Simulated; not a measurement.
Yb II, 69 electrons, occupied as [Xe] 4f14 6s1. Method: Dirac Kohn-Sham, RPBE, spin-unpolarised, spherical densities, finite nucleus; Fermi nuclear charge, rms radius 5.3108 fm; computed with a radial shooting solver on a logarithmic mesh with Libxc functionals.

Normalised radial functions P(r) = r R(r) (large component), r in bohr:

```
   r/bohr * 4f5/2, o 6s1/2 (the largest magnitude, 1.11, reaches the edge; | marks zero, & curves that meet)
 0.002467                             *o
 0.003893                             *o
 0.006192                             *o
 0.009847                             *o
  0.01554                             *o
  0.02471                             &
   0.0393                            o*
    0.062                           o |*
  0.09861                             o  *
   0.1568                             |  o    *
   0.2474                             o                 *
   0.3935                         o   |                          *
   0.6259                             | o                       *
   0.9875                             |      o          *
    1.571                           o |        *
    2.498                o            |  *
    3.941                o            |*
    6.268                        o    *
    9.968                             &
```

4f5/2: eigenvalue -10.401 eV, 0 radial nodes, <r> = 0.774 bohr, 90 % of the charge inside 1.36 bohr. 6s1/2: eigenvalue -9.121 eV, 5 radial nodes at r = 0.0236, 0.0939, 0.244, 0.566, 1.46 bohr, <r> = 3.58 bohr, 90 % of the charge inside 5.27 bohr.

Time and hardware: the calculation behind this took 0.26 s of wall time on one thread (processor not recorded).
